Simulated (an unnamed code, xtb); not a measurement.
# Relative energy of two structures of GeH2Si2Zn

We compare X, a singlet given by its coordinates, with Y, a singlet given by its coordinates. Both are isolated molecules in the gas phase, relaxed with PBE0-D3(BJ)/pcseg-1.

X (Å):

```json
{"atom": "Ge", "x (Å)": "-3.9293", "y (Å)": "1.0342", "z (Å)": "2.5826"}
{"atom": "Si", "x (Å)": "-3.8264", "y (Å)": "-0.1504", "z (Å)": "0.5591"}
{"atom": "Si", "x (Å)": "-1.9489", "y (Å)": "-0.9428", "z (Å)": "1.5651"}
{"atom": "Zn", "x (Å)": "-2.1221", "y (Å)": "-0.0742", "z (Å)": "3.7913"}
{"atom": "H", "x (Å)": "-0.7179", "y (Å)": "-0.7600", "z (Å)": "0.7125"}
{"atom": "H", "x (Å)": "-3.9930", "y (Å)": "2.5653", "z (Å)": "2.2758"}
```

Close contacts (Å): Ge1–Si2 2.35, Ge1–Zn4 2.44, Si2–Si3 2.27, Si3–Zn4 2.40, Ge1–H6 1.56, Si3–H5 1.51.

Y (Å):

```xyz
6

Ge   -4.6363    0.0734    3.8310
Si   -3.1617    0.0072    1.9230
Si   -2.6420    1.2897    3.5833
Zn   -2.4908   -0.7316   -0.2109
H    -2.0468   -1.2185   -1.6194
H    -1.5806    2.2519    4.0138
```

Close contacts (Å): Ge1–Si2 2.41, Ge1–Si3 2.35, Si2–Si3 2.16, Si2–Zn4 2.36, Si3–H6 1.50, Zn4–H5 1.55.

Energies in hartree; the thermal terms are from PBE0-D3(BJ)/pcseg-1 harmonic frequencies (ideal gas, rigid rotor, one conformer each, 298.15 K, 1 atm) and include the zero-point energy:

|  | X | Y |
| --- | --- | --- |
| E, CCSD(T)/def2-SVP | −4432.223141 | −4432.229793 |
| E, MP2/def2-SVP | −4432.193550 | −4432.202079 |
| E, MP2/def2-TZVPP | −4433.431257 | −4433.440963 |
| zero-point energy | 0.017367 | 0.016964 |
| H(298 K) − E | 0.025188 | 0.024926 |
| G(298 K) − E | −0.015371 | −0.017110 |

Correct the CCSD(T) difference for the basis set by the MP2 change, then work out ΔE, ΔE₀, ΔH and ΔG for X → Y in kcal/mol (1 Eh = 627.51 kcal/mol) and the equilibrium ratio [Y]/[X].

1. Differences Y − X: CCSD(T) −0.006652, MP2 in the small set −0.008529, MP2 in the large set −0.009706 Eh.
2. ΔE = −0.006652 + (−0.009706 − (−0.008529)) = −0.007829 Eh = −4.91 kcal/mol.
3. ΔE₀ = ΔE + ΔZPE = −0.007829 + (−0.000403) Eh = −5.17 kcal/mol.
4. ΔH = ΔE + (−0.000262) Eh = −5.08 kcal/mol.
5. ΔG = ΔE + (−0.001739) Eh = −6.00 kcal/mol, so ΔS = (ΔH − ΔG)/T = +13.0 J/(mol K).
6. kT = 0.9442 mEh, so K = [Y]/[X] = exp(−ΔG/kT) = exp(+10.13) ≈ 2.5 × 10^4.

Structure Y is favoured at this temperature. An error of 1 kcal/mol in ΔG would change K by a factor of 5.4. Large T1 diagnostics make the coupled-cluster value less sure. Mirror images and further conformers aren't counted.

Other levels gave ΔE = −6.0 (PBE0-D3(BJ)/pcseg-1); −16.8 (HF/def2-SVP); −5.4 (MP2/def2-SVP); −4.2 (CCSD(T)/def2-SVP) kcal/mol. The correlated steps freeze 24 core orbitals; the filled d shell of Ge is correlated; the last core shell of Zn is correlated, in a basis made for valence electrons. Programs: unnamed code.

Hardware: 12 runs behind this (inputs of 6 atoms), on 2 threads of Arm Neoverse V2. The unnamed code was a development build.
